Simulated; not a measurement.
Task: Coherent X-ray form factor from a spherical all-electron density. Method: scalar-relativistic Kohn-Sham, LB94 model potential, spin-polarised, spherical densities, finite nucleus; Fermi nuclear charge, rms radius of each element as measured or else 0.836 A^(1/3) + 0.57 fm; computed with a radial shooting solver on a logarithmic mesh with Libxc functionals.

| sin(theta)/lambda (1/angstrom) | f0 (electrons) |
|---|---|
| 0.05 | 43.948 |
| 0.1 | 43.793 |
| 0.15 | 43.535 |
| 0.2 | 43.180 |
| 0.25 | 42.729 |
| 0.3 | 42.189 |
| 0.4 | 40.863 |
| 0.5 | 39.259 |
| 0.6 | 37.442 |
| 0.8 | 33.436 |
| 1 | 29.364 |
| 1.25 | 24.773 |
| 1.5 | 21.093 |
| 2 | 16.343 |

The species is in the configuration that NIST lists as its ground one. Which atom or ion scatters so?

Result: The astatine ion At41+, [Kr] 4d8. Extrapolating in s^2 from the first two rows gives f0(0) = 44.0, near the electron count 44; among species with that count, the fall with angle is slower the higher Z, and the table is that of Z = 85; from so few rows the species is fixed only to a neighbour or two.

The calculation behind this took 0.18 s on one thread (processor not recorded).
